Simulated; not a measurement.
Br$_{2}$Sb, charge +1, singlet, at a GFN2-xTB geometry (core potentials on Sb); HF/def2-SVP.

This input is right and runs as meant.

The input:
Input:
```yaml
crystal:
  periodic: [false, false, false]
  atoms:
    - {symbol: Sb, position_ang: [0.80022647, 0.43653749, 0.25183252]}
    - {symbol: Br, position_ang: [-0.95108613, 1.05498921, -1.39399681]}
    - {symbol: Br, position_ang: [-0.21495815, -1.69108670, 1.02704085]}
basis:
  gaussian:
    orbitals: def2-SVP
hamiltonian:
  xc: hf
total_charge: 1
```

It converges to -5383.23759 Eh.

Edit:
```diff
 total_charge: 1
+scf:
+  occupations: {method: fixed}
```

### Question
What does the program do after this edit?

### Answer
A plane-wave key was typed in a Gaussian-basis run. The program stops before any SCF cycle: `Error: invalid value for 'basis.gaussian': such a run doesn't read scf.occupations; remove what it names`.

Edit:
```diff
 crystal:
-  periodic: [false, false, false]
+  periodic: [true, true, true]
   atoms:
```

### Question
What does the program do after this edit?

### Answer
periodic was left true beside a Gaussian basis. The program stops before any SCF cycle: `Error: YAML parse error: error: line 2 column 3: crystal: missing field 'lattice' (a structure is typed as 'lattice' and 'atoms', a molecule's as 'atoms' in Å alone, or read from a run's directory, 'checkpoint')`.

Edit:
```diff
   atoms:
-    - {symbol: Sb, position_ang: [0.80022647, 0.43653749, 0.25183252]}
+    - {symbol: Sb, position: [0.80022647, 0.43653749, 0.25183252]}
```

### Question
What does the program do after this edit?

### Answer
position was typed without its unit. The program stops before any SCF cycle: `Error: invalid value for 'crystal.atoms': an atom of a molecule in open space has symbol and position_ang alone`.
